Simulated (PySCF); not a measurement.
Several molecules and their computed UV-vis stick spectra, shuffled. Level of theory: TDDFT CAM-B3LYP/def2-SVPD, vertical, gas phase, core orbitals frozen in the response, def2 core potentials past Kr (PySCF 2.14.0, density-fitted response routines). Geometries: PBE0-D3(BJ)/def2-SVP; one conformer of each isolated species. Triplets are in the Tamm–Dancoff approximation. Atoms past krypton carry core potentials; spin–orbit coupling is left out.

A. `CC#[N]->[Au][SH]`
B. `CC#Cc1cccc(O)c1`
C. `[Cl][Sn][Cl]`
D. `O=C1CCc2ccccc21`
E. `F[C@@H]1CC[SiH2][C@@H]1F`

Lowest singlet levels (six at most, fewer where fewer were computed) with oscillator strengths:

1. 319 nm (f 0.029); 280 nm (f 0.000); 247 nm (f 0.019); 232 nm (f 0.011); 223 nm (f 0.002); 208 nm (f 0.000); T1 2.90 eV
2. 167 nm (f 0.018); 163 nm (f 0.006); 154 nm (f 0.082); 150 nm (f 0.053); 147 nm (f 0.013); 147 nm (f 0.017); T1 6.89 eV
3. 313 nm (f 0.000); 251 nm (f 0.046); 225 nm (f 0.165); 197 nm (f 0.000); 190 nm (f 0.386); 188 nm (f 0.459); T1 3.52 eV
4. 256 nm (f 0.113); 236 nm (f 0.234); 227 nm (f 0.000); 205 nm (f 0.000); 201 nm (f 0.351); 196 nm (f 0.001)
5. 272 nm (f 0.001); 249 nm (f 0.046); 248 nm (f 0.110); 219 nm (f 0.041); 218 nm (f 0.010); 215 nm (f 0.039); T1 4.48 eV

Question: Which spectrum belongs to which structure?

Answer: 1 = C, 2 = E, 3 = D, 4 = B, 5 = A.
- A: S1 at 4.55 eV, HOMO→LUMO (86%); for S1 the Löwdin share of gold is 15% in HOMO and 17% in LUMO; HOMO -6.95 and LUMO 0.17 eV.
- B: S1 at 4.84 eV, HOMO→LUMO (59%), HOMO-1→LUMO (19%), HOMO→LUMO+1 (14%); Löwdin shares by element: HOMO carbon 57% or more (atoms not listed hold the other 43%); LUMO carbon 56% or more (atoms not listed hold the other 44%); HOMO -7.57 and LUMO 0.15 eV.
- C: S1 at 3.89 eV, HOMO→LUMO (99%); Löwdin shares by element: HOMO chlorine 57%, tin 43%; LUMO tin 77%, chlorine 23%; HOMO -9.42 and LUMO -2.36 eV; point group C2v, 2 of its 6 listed states under f = 0.0005.
- D: S1 at 3.96 eV, HOMO-1→LUMO (88%), HOMO-1→LUMO+5 (9%); Löwdin shares by element: HOMO (one of a set within 0.03 eV) carbon 63% or more (atoms not listed hold the other 37%); LUMO carbon 43% or more, oxygen 15% (atoms not listed hold the other 42%); HOMO -8.65 and LUMO -0.60 eV; point group Cs, 2 of its 6 listed states under f = 0.0005.
- E: S1 at 7.43 eV, HOMO→LUMO+1 (72%), HOMO→LUMO+2 (13%); Löwdin shares by element: HOMO carbon 38% or more, silicon 19%, fluorine 19% or more (atoms not listed hold the other 24%); LUMO carbon 21% or more, silicon 21%, hydrogen 10% or more (atoms not listed hold the other 49%); HOMO -9.57 and LUMO 0.99 eV.
C and D have S1 within 0.08 eV of each other; their strongest listed levels stand at 3.89 eV (f 0.029) and 6.58 eV (f 0.459).

Timing: 5 timed runs behind this (TDDFT CAM-B3LYP/def2-SVPD; inputs of 3 to 18 atoms) took 3.8 s to 9.2 min of wall time each (median 2.2 min), on one thread of Intel Xeon Platinum 8581C (where recorded). Some hosts were shared, so the times are rough.
